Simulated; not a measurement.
Consider the substitution at a C–B bond: `B[CH2][GeH2][CH3]` + HCl → `[CH3][GeH2][CH2]Cl` + BH₃.

Gas-phase electronic energies from the program, PBE0-D4/def2-TZVP geometries. CCSD(T)/CBS is the MP2 limit (def2-TZVPP, def2-QZVPP) plus CCSD(T) − MP2 in def2-TZVPP, frozen cores. This one scheme is used for every species. DFT in def2-TZVPP. For Ge outer-core shells are correlated without core-valence functions, which leaves a few kJ/mol of doubt a bond. Scalar relativity is left out up to krypton. One conformer a species, not always the lowest.

`B[CH2][GeH2][CH3]`:

Cartesian coordinates in Å:
```
B -1.516 -0.594 1.231
C -0.985 0.726 0.692
Ge 0.833 0.000 0.239
C 1.067 0.029 -1.695
H -1.982 -1.412 0.486
H -1.392 -0.879 2.389
H -1.382 1.087 -0.257
H -0.822 1.539 1.397
H 0.968 -1.450 0.755
H 1.884 0.855 0.968
H 1.006 1.052 -2.067
H 2.037 -0.388 -1.970
H 0.284 -0.565 -2.169
```

HCl:

Cartesian coordinates in Å:
```
Cl -0.250 -0.403 0.429
H 0.250 0.403 -0.429
```

`[CH3][GeH2][CH2]Cl`:

```xyz
11

C     1.049    1.246    0.181
Ge   -0.595    0.389   -0.414
C    -0.525   -1.534    0.008
Cl   -0.276   -1.783    1.757
H     1.002    2.322    0.012
H     1.904    0.844   -0.363
H     1.192    1.062    1.246
H    -0.772    0.523   -1.942
H    -1.825    0.987    0.292
H    -1.453   -2.036   -0.265
H     0.300   -2.021   -0.511
```

BH₃:

```xyz
4

B     0.000    0.000    0.000
H    -0.385   -0.880    0.709
H     0.126    1.105    0.434
H     0.259   -0.225   -1.143
```

Q: Is it downhill or uphill in electronic energy at CCSD(T)/CBS, and by how much? (Estimate.)

A: The calculation gave: Uphill: ΔE = +103.1 kJ/mol.

Q: What do these levels give: PBE-D4, PBE0-D4, ωB97X-V, ωB97M-V, PBE0, MP2/def2-TZVPP? (Estimate.)

A: The calculation gave: PBE-D4 109.9, PBE0-D4 108.4, ωB97X-V 97.1, ωB97M-V 103.6, PBE0 108.3, MP2/def2-TZVPP 106.6 kJ/mol.

Largest T1 diagnostic among the species: 0.011.

In def2-TZVPP, CCSD(T) changes the Hartree–Fock value by +23.1 kJ/mol (the triples alone add +2.0 kJ/mol) and MP2 changes it by +24.9 kJ/mol.

Wall-clock times of runs on species here (2 to 13 atoms): B97M-V/def2-TZVPP single point (2 runs), 0.7 to 1.1 s each on 2 threads; PBE0-D4/def2-TZVPP single point (4 runs), 0.2 to 5.5 s each on 2 to 4 threads; CCSD(T)/def2-QZVPP single point (2 runs), 0.95 to 4.6 s each on 2 threads; wB97X-V/def2-TZVPP single point (4 runs), 0.6 to 9 s each on 2 to 4 threads; PBE0-D4/def2-TZVP relaxation (4 runs), 0.65 to 84 s each on 2 to 4 threads; CCSD(T)/def2-TZVPP single point (4 runs), 0.25 s to 3.2 min each on 2 to 4 threads. They ran on Arm Neoverse V1 or Arm Neoverse V2 (where recorded). Some hosts were shared with other jobs. The program was a development build.
